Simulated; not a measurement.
A nudged elastic band was laid between two geometries of ClH + F3H2NTi (9 atoms, charge 0, multiplicity 1).

Level of theory: RKS BHLYP-D4/def2-SVP.

```yaml
movable_images: 7
climbing_image: yes
spring: 5.0 eV/Å²
optimiser: quadratic models (default)
start_path: through a guess of the saddle point
force_threshold: 0.03 eV/Å
iteration_limit: 60
end_points: relaxed
```

Image 0:

```xyz
9
Properties=species:S:1:pos:R:3
Ti 0.169 -0.041 0.137
N 0.033 -0.044 1.991
H 0.119 -0.892 2.539
H 0.270 0.763 2.553
F 1.835 -0.166 -0.318
F -0.414 1.480 -0.429
F -0.642 -1.447 -0.448
Cl -3.218 0.225 1.440
H -2.033 0.133 1.943
```

Image 8:

```xyz
9
Properties=species:S:1:pos:R:3
Ti -0.503 0.200 0.026
N -0.243 -0.263 2.253
H -0.754 -1.098 2.514
H 0.734 -0.414 2.475
F 0.771 1.321 0.398
F -0.654 0.537 -1.663
F -0.080 -1.481 -0.084
Cl -2.572 0.715 0.657
H -0.580 0.496 2.832
```

**Question.** Which bonds break or form, and what moves?

**Answer.** Bonds broken: Cl8–H9. Bonds formed: Ti1–Cl8, N2–H9. ClH + F3H2NTi becomes ClF3H3NTi.

**Question.** Give the energies along the band, and the barrier.

**Answer.** The run converged. The highest image is number 2 of 0 to 8, 4.7 kcal/mol above the first end and 41.0 kcal/mol above the last; the last end lies 36.3 kcal/mol below the first. A vibrational analysis at the climbing image gives one clearly imaginary mode, 625i cm⁻¹: a first-order saddle point. The orbitals stay closed-shell, which can raise the energy where a bond breaks towards radicals; this wasn't checked here.

| image | path coordinate (Å) | energy (kcal/mol) | Cl8–H9 (Å) | Ti1–Cl8 (Å) | N2–H9 (Å) |
| --- | --- | --- | --- | --- | --- |
| 0 | 0.00 | 0.0 | 1.29 | 3.64 | 2.07 |
| 1 | 0.44 | 1.3 | 1.31 | 3.19 | 1.84 |
| 2 | 0.88 | 4.7 | 1.43 | 2.86 | 1.46 |
| 3 | 1.67 | -22.3 | 2.07 | 2.42 | 1.03 |
| 4 | 2.46 | -29.2 | 2.59 | 2.29 | 1.01 |
| 5 | 3.25 | -30.1 | 2.60 | 2.28 | 1.01 |
| 6 | 4.03 | -33.7 | 2.65 | 2.25 | 1.01 |
| 7 | 4.82 | -36.0 | 2.79 | 2.22 | 1.01 |
| 8 | 5.61 | -36.3 | 2.96 | 2.22 | 1.01 |

**Question.** What is the geometry of the highest image?

**Answer.** 
```xyz
9
Properties=species:S:1:pos:R:3
Ti -0.129 -0.031 0.166
N -0.153 -0.021 2.120
H 0.117 -0.877 2.593
H 0.295 0.762 2.585
F 1.560 -0.184 -0.132
F -0.456 1.497 -0.553
F -0.727 -1.476 -0.550
Cl -2.783 0.222 1.190
H -1.603 0.120 1.991
```

**Question.** What are the harmonic wavenumbers there?

**Answer.** 625i, 90, 122, 158, 183, 200, 226, 250, 254, 599, 637, 639, 695, 813, 853, 887, 1109, 1436, 1559, 3598, 3693 cm⁻¹.

Time of the run: 9.2 min on 4 threads of Intel(R) Xeon(R) Platinum 8375C CPU @ 2.90GHz (Ice Lake), with other jobs on the host, peak memory 0.36 GiB.
